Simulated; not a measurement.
The numbers below are computed, except where a source is named.
Fractional charge and spin in the 7p shell of tennessine: the spin-up occupation runs from 2 to 3 and the spin-down occupation from 1 to 2; the fullest corner is Ts, [Rn] 5f14 6d10 7s2 7p(up 3, down 2). Level of theory: scalar-relativistic Kohn-Sham, r2SCAN, spin-polarised, spherical densities, finite nucleus; meta-GGA in the generalised Kohn-Sham scheme; Fermi nuclear charge, rms radius of each element as measured or else 0.836 A^(1/3) + 0.57 fm (a radial shooting solver on a logarithmic mesh with Libxc functionals). Energy (eV) above the fullest corner. The planes named below are the two flat planes that join the four corners, with an edge along up + down = one added electron.

\begin{tabular}{lrrr}
down \ up & 2 & 2.5 & 3 \\ \hline
1 & 27.270 & 17.261 & 9.156 \\
1.5 & 17.783 & 9.868 & 3.768 \\
2 & 10.103 & 4.196 & 0.000 \\
\end{tabular}

Corners above the fullest one (they belong to Ts+ and the next ion): (up 3, down 1) 9.156 eV, (up 2, down 2) 10.103 eV, (up 2, down 1) 27.270 eV. With half an added electron in each spin the energy lies 0.238 eV from the planes, and with half an added electron in spin up alone -0.952 eV. The planes are only a guide here: the flat-plane condition holds for ground states with one frontier orbital, while this shell is degenerate and averaged over m.

Timing: 9 timed runs behind this took 0.25 to 0.28 s of wall time each (median 0.26 s), on one thread (processor not recorded).
